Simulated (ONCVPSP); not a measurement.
# Before and after: ONCV potential for Am (Z = 95)

ONCVPSP 4.0.1 input, shortened (lines: element, Z, core and valence counts, functional; n l f; lmax; l rc ep ncon nbas qcut; lloc lpopt rc5 dvloc0; l nproj debl; icmod fcfact rcfact), LDA (Perdew-Wang 92), scalar-relativistic:

```
  Am 95.00   14    4  -001012      upf
    1    0    2.00
    2    0    2.00
    2    1    6.00
    3    0    2.00
    3    1    6.00
    3    2   10.00
    4    0    2.00
    4    1    6.00
    4    2   10.00
    4    3   14.00
    5    0    2.00
    5    1    6.00
    5    2   10.00
    5    3    6.00
    6    0    2.00
    6    1    6.00
    6    2    1.00
    7    0    2.00
    2
    0    2.20    0.00    4    8    6.80
    1    2.40    0.00    3    6    6.70
    2    4.00    0.00    5    9    3.90
    4    4    1.95    0.00
    0    3    3.80
    1    2    3.60
    2    2    3.70
    1    0.20    0.00
```

Change: d: rc 3.42.

Cutoffs: the cutoffs (Ha) at which the residual kinetic energy of the hardest occupied pseudo-wave falls to 1 and 0.1 mHa per electron; they do not see the model core or the augmentation charge, which bear on the density cutoff. Errors are all-electron minus pseudo energies relative to the spin-unpolarised reference configuration.

What does the change do?

The potential gets neither clearly harder nor softer (14 Ha and 17 Ha → 14 Ha and 17 Ha); of the 3 tests that both files solve, the error grows in 0 and shrinks in 2 by more than 15 % and 0.3 meV (median size 18.3 → 14.7 meV); neither file shows a bound ghost.

```tsv
quantity	base	changed
cutoff, loose	14 Ha	14 Ha
cutoff, tight	17 Ha	17 Ha
loose cutoff by channel	s 14 Ha, p 12 Ha, d 4.8 Ha	s 14 Ha, p 12 Ha, d 5.2 Ha
bound ghosts	none	none
GHOST(+) flags under 300 eV	d at 237.7 eV	none
tests with a reliable result	3 of 4	3 of 4
error for 6s2 6p6 6d1 7s1, meV [ΔE 7.27 eV]	-18	-15
error for 6s2 6p6 6d1 7s0, meV [ΔE 20.21 eV]	-101	-81
error for 6s2 6p6 6d2 7s0, meV [ΔE 9.28 eV]	-11	-12
s: phases at 2.23 bohr within 0.05 rad from the reference energy up to (Ha; the scan ends near 5)	to the end of the scan	to the end of the scan
p: phases at 2.44 bohr within 0.05 rad from the reference energy up to (Ha; the scan ends near 5)	to the end of the scan	to the end of the scan
rms error of d²Exc/dni dnj with the model core, mHa	4.97	4.98
```

The phases are scanned on a grid, which can step over a narrow ghost, so a range of agreement may be shorter than given.

Of two timed runs behind this, the shorter took 5.6 s of wall time and the longer 5.9 s, on one thread (processor not recorded).
